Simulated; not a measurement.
PBE against PBE0 for H2OSi3, multiplicity 1. Each level is taken at its own relaxed geometries (where no basis is named, def2-TZVP; DFT functionals carry a dispersion term only where D3 is named).

The structure compared is the lowest at PBE0 among those that both levels reach and that pass the checks made (modes over 15 cm⁻¹, clear bonding, no singlet with degenerate open orbitals and, where defined, T1 under 0.022 for singlets or 0.03 for open shells and <S²> within 0.1 of the pure value). Its geometry at PBE0:

```xyz
6

Si    -0.6288    -0.2733     0.5697
Si    -0.1961     1.0850    -1.4473
Si     1.4261     0.4447     0.2272
O     -1.4314     0.9235    -0.2715
H     -1.5223    -1.4472     0.8040
H      2.3524    -0.7327     0.1179
```
Charge 0, spin multiplicity 1.

```csv
quantity,PBE,PBE0,PBE − PBE0
"formed Si–H (bonds: 3 H–Si, 2 O–Si, 1 Si–Si) (Cs) above O1[Si]2=[SiH][Si@@H]12 (C1) (kcal/mol)",36.1,36.5,-0.4
O=[si]1[siH][siH]1 (C2v) above O1[Si]2=[SiH][Si@@H]12 (C1) (kcal/mol),20.4,21.8,-1.4
mean O–Si bond (Å),1.715,1.691,+0.024
mean Si–H bond (Å),1.512,1.498,+0.014
shortest Si–Si bond (Å),2.230,2.204,+0.027
longest Si–Si bond (Å),2.480,2.470,+0.010
highest mode (cm⁻¹),2083,2172,-89
harmonic zero-point energy (kcal/mol),12.92,13.54,-0.61
```

From some starts the two end differently, for example:
- [SiH][Si]1=[SiH]O1: PBE gives O1[Si]2=[SiH][Si@@H]12 (C1 minimum); PBE0 gives lost Si–Si; formed Si–H (bonds: 3 H–Si, 2 O–Si, 1 Si–Si) (Cs minimum, +36.7 kcal/mol above the structure compared). PBE0 reaches the first structure from another start.

Energy differences are electronic, without zero-point terms. The ab initio and DFT runs are restricted. Only some starts were tried; other isomers or loose complexes may lie lower. Modes are matched by rank, not by symmetry. 

PBE0 is itself an approximate functional, so these are differences between two approximations. Differences are taken before rounding.
Bonds are judged by distance (1.2 times the sum of covalent radii, 1.32 for bridging hydrogen, 1.5 where pieces are held stiffly; atoms across a flat four-ring of two O, N, S or halogen bridges, and doubly bridged s-block atoms, are not joined).
